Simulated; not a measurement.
Reactions of BrH$_{7}$O$_{2}$Si$_{3}$, SMILES `[SiH3]O[SiH](Br)O[SiH3]`.

Calculated with an electronic-structure code (gas phase, PBE0-D4/def2-TZVP geometries, no zero-point term in ΔE). CBS: MP2 limit from def2 TZ/QZ plus the TZ coupled-cluster correction, frozen cores. This one scheme is used for every species, atoms too. DFT in def2-TZVPP. Open shells (•) are unrestricted, without spin–orbit coupling. Spin–orbit coupling would lower the free atoms: a little for O, Si; clearly for Br. For Br, Se outer-core shells are correlated without core-valence functions, so the limit isn't a true one: a few kJ/mol of doubt a bond, and 10 to 20 or more in all where bonds break to atoms. Scalar relativity is left out up to krypton. One conformer a species, not always the lowest.

```
                                                                                         reaction  CCSD(T)/CBS(def2) (kJ/mol)
        `[SiH3]O[SiH](Br)O[SiH3]` + `CC[SiH2][SeH]` → `[SiH3]C[SiH2][SeH]` + `CO[SiH](Br)O[SiH3]`                         148
                                            `[SiH3]O[SiH](Br)O[SiH3]` → Br• + 7 H• + 2 O• + 3 Si•                        4559
                                           `[SiH3]O[SiH](Br)O[SiH3]` → HBr + `[SiH3]O[Si]O[SiH3]`                         259
                          `[SiH3]O[SiH](Br)O[SiH3]` + `CCCF` → `FCC[SiH3]` + `CO[SiH](Br)O[SiH3]`                           ?
`[SiH3]O[SiH](Br)O[SiH3]` + `C[Si](O)([SiH3])S` → `O[Si]([SiH3])([SiH3])S` + `CO[SiH](Br)O[SiH3]`                           ?
  `[SiH3]O[SiH](Br)O[SiH3]` + `[CH3][AlH][SiH3]` → `[SiH3][CH2][AlH][SiH3]` + `O[SiH](Br)O[SiH3]`                          97
                        `[SiH3]O[SiH](Br)O[SiH3]` + `CSCS` → `CSC([SiH3])S` + `O[SiH](Br)O[SiH3]`                         114
                                          `[SiH3]O[SiH](Br)O[SiH3]` → `O[SiH3]` + `[SiH3]O[Si]Br`                         274
                                    `[SiH3]O[SiH](Br)O[SiH3]` + H₂ → `[SiH3]O[SiH2]O[SiH3]` + HBr                           ?
                          `[SiH3]O[SiH](Br)O[SiH3]` + `CCSS` → `CCSS[SiH3]` + `O[SiH](Br)O[SiH3]`                          46
```

Q: Fill in the missing values. (Estimate.)

A: Computed: `[SiH3]O[SiH](Br)O[SiH3]` + `CCCF` → `FCC[SiH3]` + `CO[SiH](Br)O[SiH3]`: +171.8 kJ/mol; `[SiH3]O[SiH](Br)O[SiH3]` + `C[Si](O)([SiH3])S` → `O[Si]([SiH3])([SiH3])S` + `CO[SiH](Br)O[SiH3]`: +210.6 kJ/mol; `[SiH3]O[SiH](Br)O[SiH3]` + H₂ → `[SiH3]O[SiH2]O[SiH3]` + HBr: +94.1 kJ/mol.

Largest T1 diagnostic: 0.014, for `[SiH3]O[Si]O[SiH3]`.

Wall-clock times of runs on species here (2 to 13 atoms): PBE0-D4/def2-TZVPP single point (21 runs), 0.05 to 12 s each on 2 to 4 threads, plus one NVIDIA H100 GPU for 2 of the runs; PBE0-D4/def2-TZVP relaxation (21 runs), 0.15 s to 4.5 min each on 2 to 4 threads, plus one NVIDIA H100 GPU for 2 of the runs; CCSD(T)/def2-TZVPP single point (21 runs), 0.1 s to 9.1 min each on 2 to 4 threads, plus one NVIDIA H100 GPU for 2 of the runs; PBE0-D4/def2-TZVP vibrational analysis (14 runs), 0.15 s to 9.5 min each on 2 to 4 threads. They ran on various AMD EPYC, Arm Neoverse and Intel Xeon processors (where recorded). Some hosts and some GPUs were shared, so the times are rough. The program was a development build.
